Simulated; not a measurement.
Species: Cf5+. Configuration: [Xe] 4f14 5d9 5f8 6s2 6p6 (not the ground configuration). Calculated with a radial shooting solver on a logarithmic mesh with Libxc functionals: scalar-relativistic Kohn-Sham, PBE, spin-polarised, spherical densities, finite nucleus; open shells are filled with parallel spins first (spin-orbit coupling, left out, can overturn this in heavy ions); Fermi nuclear charge, rms radius 5.84 fm (estimated from 0.836 A^(1/3) + 0.57 fm).

Radial electron density D(r) = 4 pi r^2 rho(r):

```
   r/bohr * D(r) (the largest magnitude, 196, reaches the edge; | marks zero)
 0.000918 |       *
  0.00106 |        *
 0.001224 |          *
 0.001414 |            *
 0.001633 |              *
 0.001886 |                 *
 0.002178 |                   *
 0.002515 |                      *
 0.002928 |                          *
 0.003382 |                             *
 0.003906 |                                *
 0.004511 |                                   *
 0.005209 |                                     *
 0.006016 |                                       *
 0.006948 |                                       *
 0.008024 |                                       *
 0.009341 |                                       *
  0.01079 |                                     *
  0.01246 |                                    *
  0.01439 |                                  *
  0.01662 |                                  *
  0.01919 |                                    *
  0.02216 |                                       *
   0.0256 |                                            *
   0.0298 |                                                 *
  0.03441 |                                                     *
  0.03974 |                                                      *
   0.0459 |                                                    *
  0.05301 |                                               *
  0.06122 |                                            *
   0.0707 |                                           *
  0.08165 |                                              *
  0.09505 |                                                  *
   0.1098 |                                                     *
   0.1268 |                                                 *
   0.1464 |                                          *
   0.1691 |                                   *
   0.1953 |                                 *
   0.2255 |                                    *
   0.2605 |                                       *
   0.3032 |                                    *
   0.3502 |                            *
   0.4044 |                   *
    0.467 |              *
   0.5394 |             *
   0.6229 |            *
   0.7194 |           *
   0.8308 |        *
   0.9672 |      *
    1.117 |    *
     1.29 |   *
     1.49 |  *
    1.721 | *
    1.987 |*
    2.295 *
     2.65 *
    3.085 *
    3.563 *
    4.115 *
    4.752 *
```

D(r) has 4 maxima, at r = 0.00753, 0.0385, 0.109, 0.265 bohr, and minima at 0.0156, 0.0679, 0.189 bohr, inside which lie 1.82, 10.72, 30.13 electrons.

Timing: the calculation behind this needed 0.43 s (wall time) on one thread (processor not recorded).
